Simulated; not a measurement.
Molecule: C₄H₅ (charge 0, doublet). It need not be the lowest isomer of its formula. 
Structure (B3LYP-D3(BJ)/def2-TZVP minimum search):
```
C
C 1 1.3445
C 1 1.3564 2 151.49
H 2 1.0747 1 149.93 3 0.00
H 3 1.0811 1 121.15 2 -180.00
H 3 1.0824 5 118.05 1 -180.00
C 2 1.4870 4 146.09 1 180.00
H 7 1.0898 2 119.47 4 -73.81
H 7 1.0898 8 113.46 2 -149.45
```
Charge 0, spin multiplicity 2.

Basis-set convergence of Hartree-Fock and CCSD(T) correlation energies (hartree) with the program. Cores are frozen in the correlated levels unless marked. UHF or UKS for open shells. Spin-orbit coupling is left out. Non-relativistic.

The UHF reference is spin-contaminated (<S^2> 0.19 over the pure value in the largest basis). 

| basis | functions | E(HF) | E(corr, CCSD(T)) |
|---|---|---|---|
| aug-cc-pVDZ | 137 | -154.28008 | -0.58528 |
| aug-cc-pVTZ | 299 | [?] | [?] |

Q: Complete the blanks.

A: 
- aug-cc-pVTZ, E(HF): -154.31821
- aug-cc-pVTZ, E(corr, CCSD(T)): -0.68864
